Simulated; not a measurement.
Reaction (cleavage of the Si–Al bond): `CB[SiH2][AlH2]` + NH₃ → `CB[SiH2]N` + `[AlH3]`

Isolated molecules relaxed with PBE0-D4/def2-TZVP; ΔE leaves out vibrations. CCSD(T)/CBS is the MP2 limit (def2-TZVPP, def2-QZVPP) plus CCSD(T) − MP2 in def2-TZVPP, frozen cores. This one scheme is used for every species. DFT in def2-TZVPP. One conformer a species, not always the lowest.

Is it downhill or uphill in electronic energy at CCSD(T)/CBS, and by how much? (An estimate is asked.)

The program gave: Downhill: ΔE = -4.0 kcal/mol.

What do these levels give: LDA (SPW92), PBE-D4, B97M-V, PBE-QIDH, PBE, revPBE, r2SCAN, r2SCANh, r2SCAN0, HF/def2-SVP, MP2/def2-QZVPP, HF/CBS(def2)? (An estimate is asked.)

The program gave: LDA (SPW92) 0.3, PBE-D4 1.4, B97M-V -4.5, PBE-QIDH -3.3, PBE 1.2, revPBE 1.4, r2SCAN -2.0, r2SCANh -2.4, r2SCAN0 -3.1, HF/def2-SVP -9.0, MP2/def2-QZVPP -5.8, HF/CBS(def2) -11.0 kcal/mol.

Largest T1 diagnostic among the species: 0.014.

From BLYP to BHLYP (50 % exact exchange), in def2-TZVPP and without D4, ΔE moves by −4.0 kcal/mol. Leaving LDA and LC-ωPBE aside and taking each functional with its dispersion term where it has one, the values, not all of them listed here, spread over 8.1 kcal/mol, from CAM-B3LYP-D4 to PBE-D4. LDA lies −0.9 kcal/mol from PBE without D4. At CCSD(T), def2-SVP lies +1.0 kcal/mol from the extrapolated value and def2-TZVPP +0.2 kcal/mol.

Wall times of runs on species here (4 to 12 atoms): PBE0-D4/def2-TZVPP single point (4 runs), 0.35 to 5.5 s each; CCSD(T)/def2-TZVPP single point (4 runs), 0.85 s to 11 min each. They ran on 2 threads of various AMD EPYC and Arm Neoverse processors (where recorded). Some hosts were shared, so the times are rough. The program was a development build.
